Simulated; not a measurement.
C₁₀H₂₀CoN₂O₄²⁺, that is trans-[Co(NH3)2(acac)2]+ with one electron fewer. Total charge 2; doublet. Geometry r2SCAN-D4/def2-SVP, that of the charge +1 singlet; atoms count from 1.

```tsv
atom	x (Å)	y (Å)	z (Å)
Co1	-0.001	0.000	-0.001
N2	1.231	0.310	1.475
H3	0.772	0.763	2.272
H4	2.000	0.913	1.172
H5	1.620	-0.579	1.801
N6	-1.232	-0.311	-1.476
H7	-0.772	-0.757	-2.276
H8	-1.628	0.577	-1.797
H9	-1.997	-0.921	-1.174
O10	0.635	-1.766	-0.166
C11	1.440	-2.177	-1.073
C12	1.695	-3.655	-1.065
C13	2.072	-1.349	-2.020
C14	1.988	0.056	-2.002
C15	2.810	0.879	-2.949
O16	1.249	0.733	-1.205
H17	2.401	-3.962	-1.847
H18	2.086	-3.952	-0.079
H19	0.741	-4.191	-1.196
H20	2.735	-1.815	-2.749
H21	3.434	0.262	-3.607
H22	3.450	1.566	-2.374
H23	2.143	1.512	-3.558
O24	-0.637	1.766	0.164
C25	-1.439	2.177	1.074
C26	-1.696	3.655	1.064
C27	-2.068	1.349	2.022
C28	-1.988	-0.055	2.002
C29	-2.807	-0.878	2.952
O30	-1.251	-0.733	1.204
H31	-2.379	3.966	1.864
H32	-0.740	4.194	1.160
H33	-2.120	3.943	0.088
H34	-2.730	1.816	2.754
H35	-3.424	-0.260	3.616
H36	-2.140	-1.517	3.553
H37	-3.455	-1.559	2.377
```

Single mean-field runs in def2-TZVP are fitted with def2-universal-jkfit.

Q: Estimate the Mulliken populations of the heavy atoms from the PBE0/def2-TZVP orbitals of the program.

A: 
```tsv
atom	charge (e)	spin (α − β)	d electrons
Co1	0.10	0.08	7.47
N2	-0.39	0.00	–
N6	-0.39	0.00	–
O10	-0.23	0.12	–
C11	0.29	-0.05	–
C12	-0.37	0.00	–
C13	-0.29	0.34	–
C14	0.29	-0.05	–
C15	-0.37	0.00	–
O16	-0.23	0.12	–
O24	-0.23	0.12	–
C25	0.29	-0.05	–
C26	-0.37	0.00	–
C27	-0.29	0.34	–
C28	0.29	-0.05	–
C29	-0.37	0.00	–
O30	-0.23	0.12	–
```
Mulliken values depend strongly on the basis.

Q: Where does the spin sit?

A: Summed by element: Co 0.08, N 0.00, H -0.03, O 0.48, C 0.47, of 1 unpaired in all. Largest on single atoms: C13 0.34, C27 0.34, O16 0.12.

Q: And the Mayer bond orders between heavy atoms (over 0.3)?

A: Co1–N2 0.66 (1.95 Å); Co1–N6 0.66 (1.95 Å); Co1–O10 0.67 (1.88 Å); Co1–O16 0.67 (1.88 Å); Co1–O24 0.67 (1.88 Å); Co1–O30 0.67 (1.88 Å); O10–C11 1.45 (1.28 Å); C11–C12 1.01 (1.50 Å); C11–C13 1.26 (1.41 Å); C13–C14 1.26 (1.41 Å); C14–C15 1.01 (1.50 Å); C14–O16 1.45 (1.28 Å); O24–C25 1.45 (1.28 Å); C25–C26 1.01 (1.50 Å); C25–C27 1.26 (1.41 Å); C27–C28 1.26 (1.41 Å); C28–C29 1.01 (1.50 Å); C28–O30 1.45 (1.28 Å).
